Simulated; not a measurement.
Series: M@Si12 hexagonal prisms. Isolated molecules, 0 K electronic values unless said otherwise. Each species was relaxed from one start; no search for lower structures was made at this level. Multiplicities of some members were assumed. In the def2 sets, heavy atoms carry core potentials.

The highest occupied spin orbital from two functionals at the same geometries (r2SCAN-D4/def2-SVP), both: PBE-D3(BJ)/def2-TZVP and r2SCAN-D4/def2-TZVP.

```json
[
 {"species": "M = V (V@Si12)", "PBE-D3(BJ)/def2-TZVP (eV)": "-5.66", "r2SCAN-D4/def2-TZVP (eV)": "-5.88"},
 {"species": "M = Nb (Nb@Si12)", "PBE-D3(BJ)/def2-TZVP (eV)": "-5.63", "r2SCAN-D4/def2-TZVP (eV)": "-5.87"},
 {"species": "M = Ta", "PBE-D3(BJ)/def2-TZVP (eV)": "-5.69", "r2SCAN-D4/def2-TZVP (eV)": "-5.87"}
]
```

Over these rows, drawn at random from the members with no instability flagged (it was tested for open shells, ions and some series alone), PBE minus r2SCAN-D4: mean +0.21 eV, from +0.18 eV to +0.24 eV.
